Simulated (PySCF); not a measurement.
The gradient vanishes at this geometry of Bi(CH3)2.

```xyz
9

Bi     0.0000    -0.0028     0.0000
C     -0.0003     0.0002     2.5778
H     -1.0623     0.0004     2.8474
H      0.5306    -0.9193     2.8481
H      0.5306     0.9200     2.8470
C      0.0003     0.0002    -2.5778
H      1.0623     0.0004    -2.8474
H     -0.5306    -0.9193    -2.8481
H     -0.5306     0.9201    -2.8470
```
Charge 0, spin multiplicity 2.

**Question.** Is this stationary point a minimum or a saddle point for B3LYP-D3(BJ)/def2-SVP with def2 ECPs, unrestricted, density fitting as run in PySCF? Give the evidence from the Hessian.

**Answer.** Saddle of order 3, 211i, 211i, 204i cm⁻¹ (smaller imaginary values count as noise). Modes (cm⁻¹): 211i, 211i, 204i, 6i, 284, 397, 397, 552, 552, 903, 999, 1400, 1400, 1401, 1401, 3060, 3060, 3216, 3216, 3217, 3217. The lowest imaginary mode moves mainly H4, H9, C6, C2, H8. Stepping along it and relaxing lowers the energy by 2.25 eV: the bonds are kept, in a shape that is bent, 92° (that point against this one: Bi–C 2.30 against 2.58 Å; sorted bond angles differing by up to 88°, perhaps another electronic state), and the point group is then C2v (minimum). Grid noise in these wavenumbers is a few cm⁻¹. At the final point <S²> = 0.75. Spin–orbit coupling is left out, which matters for heavy atoms. At the first point: <S²> is 1.80 against 0.75 for a pure state, so the energy is that of a mixture of spin states.
